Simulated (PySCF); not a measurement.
# Spin states and ions at one geometry of [W(C4H4)(CO)3]+

PySCF 2.14.0, UKS r2SCAN, W def2-SVP with ECP60, C def2-SVP, H def2-SVP, O def2-SVP; non-relativistic Hamiltonian with scalar-relativistic core potentials where named; density fitting; no spin-orbit coupling; singlets restricted, open shells unrestricted. The geometry is relaxed for charge +1, quartet, vacuum:

```xyz
15

W     0.0081    0.0000   -0.1557
C     1.0175    0.0000    1.7876
C    -0.0312    1.0307    1.8608
C    -1.0390    0.0000    1.9623
C    -0.0312   -1.0307    1.8608
H     2.0936    0.0000    1.9704
H    -0.0351    2.1144    1.9978
H    -2.1248    0.0000    2.0926
H    -0.0351   -2.1144    1.9978
C     1.8600    0.0000   -1.0568
O     2.8960    0.0000   -1.5356
C    -0.8945    1.6601   -1.0162
O    -1.3949    2.5827   -1.4608
C    -0.8945   -1.6601   -1.0162
O    -1.3949   -2.5827   -1.4608
```

Energies count from the relaxed state; an electron taken off or put on is at rest in vacuum. Charges and spins are Mulliken's.

**Question.** Order these states by energy, lowest first.
A. charge +2, triplet, vacuum
B. charge 0, quintet, vacuum
C. charge 0, triplet, vacuum
D. charge +1, doublet, vacuum
E. charge +2, quintet, vacuum
F. charge +1, sextet, vacuum
G. charge +1, quartet, vacuum

**Answer.** C (-7.22 eV), B (-4.71 eV), G (0.00 eV), D (0.27 eV), F (4.06 eV), A (13.06 eV), E (13.83 eV).

**Question.** How do charge and spin on the first atom follow?

**Answer.** 
```
                     state  spin squared  charge on W1 (e)  spin on W1 (e)  dipole about the centre of mass (D)
charge +1, quartet, vacuum          3.76              0.60            1.83                                 2.55
charge +1, doublet, vacuum          1.76              0.58            0.80                                 2.93
 charge +1, sextet, vacuum          8.78              0.76            2.57                                 4.31
charge +2, triplet, vacuum          2.10              0.72            1.43                                 3.78
charge +2, quintet, vacuum          6.03              0.79            2.43                                 4.52
 charge 0, triplet, vacuum          2.01              0.44            1.27                                 1.95
 charge 0, quintet, vacuum          6.02              0.59            1.89                                 2.55
```

With an electron taken off (triplet, the lower of the two states computed) the charges change, summed by element, by W +0.12 e, C +0.37 e, H +0.22 e, O +0.29 e. The vertical ionisation energy is 13.06 eV, against −ε(HOMO) = 10.68 eV over both spins of the relaxed state. The level lies 2.4 eV too high, as is usual for semilocal functionals and global hybrids, which keep a self-interaction error.

With an electron put on (triplet, the lower of the two states computed) the charges change, summed by element, by W -0.16 e, C -0.33 e, H -0.23 e, O -0.28 e. The vertical electron affinity is 7.22 eV, against −ε(LUMO) = 9.52 eV over both spins of the relaxed state.

Open shells may have lower solutions than those found. Spin squared well over S(S+1) tells of spin contamination.

No frequency check is given that shows the relaxed geometry to be a minimum.

Time and hardware: 8 timed runs behind this (inputs of 15 atoms) took 36 s to 10 min of wall time each (median 50 s), on 4 threads of Arm Neoverse V1. The hosts were shared with other jobs.
